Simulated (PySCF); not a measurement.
Ionisation energy along the 14-electron series

Calculated with PySCF 2.14 and a two-component X2C-1e Hamiltonian (Gaussian nucleus, no Breit or QED terms), each ion in its own even-tempered basis scaled to its charge; GMP2 freezes 1s2 and drops the highest virtual spinors. Values in eV. NIST values: (m) measured, (s) semi-empirical, (t) theoretical.

| ion | configuration | GHF (spin-free) | GMP2 (spin-free) | GHF (screened spin-orbit) | GMP2 (screened spin-orbit) | NIST |
| --- | --- | --- | --- | --- | --- | --- |
| Ac⁷⁵⁺ | [Ne] 3s2 3p2 | 9867.6 | 9868.5 | 10497.3 | 10499.1 | 10480 ± 100 (t) |
| Pa⁷⁷⁺ | [Ne] 3s2 3p2 | 10403.5 | 10404.5 | 11111.9 | 11113.7 | 11100 ± 120 (t) |

Problem. Fill in the row of Th⁷⁶⁺.

Solution. configuration: [Ne] 3s2 3p2; GHF (spin-free): 10133.5; GMP2 (spin-free): 10134.5; GHF (screened spin-orbit): 10801.5; GMP2 (screened spin-orbit): 10803.3; NIST: 10790 ± 110 (t).
